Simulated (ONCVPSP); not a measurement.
Rh: ONCV pseudisation with LDA (Perdew-Zunger), fully relativistic reference atom.

```
Element                 : Rh (Z = 45)
Generator               : ONCVPSP 4.0.1
Type                    : optimised norm-conserving Vanderbilt (ONCV)
Functional              : LDA (Perdew-Zunger)
Relativity              : fully relativistic
Frozen core             : [Ar] 3d10
Valence charge          : 17
Reference configuration : 4s2 4p6 4d8 5s0.5 5p0.5
Partial waves           : 4s+5s: rc 1.60 bohr, ncon 4, nbas 8, qcut 6.3 1/bohr, 2 projectors; 4p+5p: rc 1.45 bohr, ncon 4, nbas 8, qcut 7.5 1/bohr, 2 projectors; 4d: rc 1.65 bohr, ncon 4, nbas 9, qcut 7.6 1/bohr, 2 projectors, debl 3.6 Ha
Local potential         : polynomial inside 1.10 bohr (lpopt 5, dvloc0 6 Ha)
Core correction         : Teter function fitted to the true core (icmod 2), fcfact 0.35
```

Open shells are filled in proportion to 2j + 1.

Q: Does the generator finish with these settings?

A: Yes, a potential is produced and its reference levels are reproduced.

Q: Estimate the cutoffs (Ha) at which the residual kinetic energy of the hardest occupied pseudo-wave falls to 1 and 0.1 mHa per electron.

A: 24 Ha and 27 Ha.

Q: What does a ghost test show?

A: No bound ghost flagged; no localised positive-energy state flagged.

Q: Which valence shell sets the plane-wave cutoff?

A: 4d: 24 Ha for 1 mHa per electron, against 16 Ha for 4s.

Its largest configuration-test error is -0.2 meV (4s2 4p6 4d8 5s1 5p0). 2 of 4 tests not solved or not reliable.

Cost: the ONCVPSP run behind this took 7.4 s of wall time on one thread (processor not recorded).
